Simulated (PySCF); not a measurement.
# Correlation energy of Cr⁻ (chromium, charge -1)

[Ar] 3d5 4s2, high-spin 6S determinant. Calculation: PySCF 2.14, in aug-cc-pVTZ (8s7p5d3f2g, 93 functions); no relativity, point nucleus. Frozen: [Ar]; 7 electrons correlated.

```json
{"level": "CCSD", "correlation energy (mhartree)": "-129.84"}
{"level": "(T)", "correlation energy (mhartree)": "-7.31"}
{"level": "CCSD(T)", "correlation energy (mhartree)": "-137.15"}
```

Diagnostics: T1 = 0.11, D1 = 0.4133, largest double amplitude 0.097.

T1 exceeds 0.03, a sign that the reference determinant is poor.

Cost of the coupled-cluster step: roughly 50 core-seconds, for 7 correlated electrons.
